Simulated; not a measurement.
Reactions of `N[SiH](O)CCl`.

Calculated with an electronic-structure code (gas phase, PBE0-D4/def2-TZVP geometries, no zero-point term in ΔE). CBS: MP2 limit from def2 TZ/QZ plus the TZ coupled-cluster correction, frozen cores. This one scheme is used for every species, atoms too. Functionals use def2-TZVPP. B3LYP here is the variant with VWN-RPA as its local correlation; programs differ in this. No spin–orbit coupling; open shells (•) take unrestricted orbitals. Spin–orbit coupling would lower the free atoms: a little for C, Cl, O, Si. One conformer a species, not always the lowest.

| reaction | CCSD(T)/CBS(def2) (eV) |
| --- | --- |
| `N[SiH](O)CCl` + H₂ → `N[SiH2]CCl` + H₂O | 0.97 |
| `N[SiH](O)CCl` + H₂O → `O[SiH](O)CCl` + NH₃ | -0.42 |
| `N[SiH](O)CCl` + H₂S → `N[SiH](O)S` + `CCl` | -0.65 |
| `N[SiH](O)CCl` + NH₃ → `NC[SiH](N)O` + HCl | ? |
| `N[SiH](O)CCl` + `N[Si@H](Cl)[Si@@H](N)O` → `N[Si@H](O)[Si@H](N)O` + `N[SiH](Cl)CCl` | 0.18 |
| `N[SiH](O)CCl` + HCl → `O[SiH](Cl)CCl` + NH₃ | -0.42 |
| `N[SiH](O)CCl` → C• + Cl• + 6 H• + N• + O• + Si• | 41.07 |
| `N[SiH](O)CCl` → `[CH2]` (triplet) + `N[SiH](O)Cl` | ? |
| `N[SiH](O)CCl` + H–F → `N[SiH](F)CCl` + H₂O | -0.41 |
| `N[SiH](O)CCl` → `C[Si](N)(O)Cl` | ? |

Fill in the missing values. (Best estimate.)

Computed: `N[SiH](O)CCl` + NH₃ → `NC[SiH](N)O` + HCl: +0.25 eV; `N[SiH](O)CCl` → `[CH2]` (triplet) + `N[SiH](O)Cl`: +3.10 eV; `N[SiH](O)CCl` → `C[Si](N)(O)Cl`: -1.96 eV.

Largest T1 diagnostic: 0.012, for `N[Si@H](O)[Si@H](N)O`.

Wall times of runs on species here (2 to 14 atoms): PBE0-D4/def2-TZVPP single point (20 runs), 0.05 to 14 s each on 2 to 4 threads, plus one NVIDIA H100 GPU for 2 of the runs; CCSD(T)/def2-TZVPP single point (20 runs), 0.1 s to 3.4 min each on 2 to 4 threads, plus one NVIDIA H100 GPU for 2 of the runs. They ran on various AMD EPYC, Arm Neoverse and Intel Xeon processors (where recorded). Some hosts and some GPUs were shared, so the times are rough. The program was a development build.
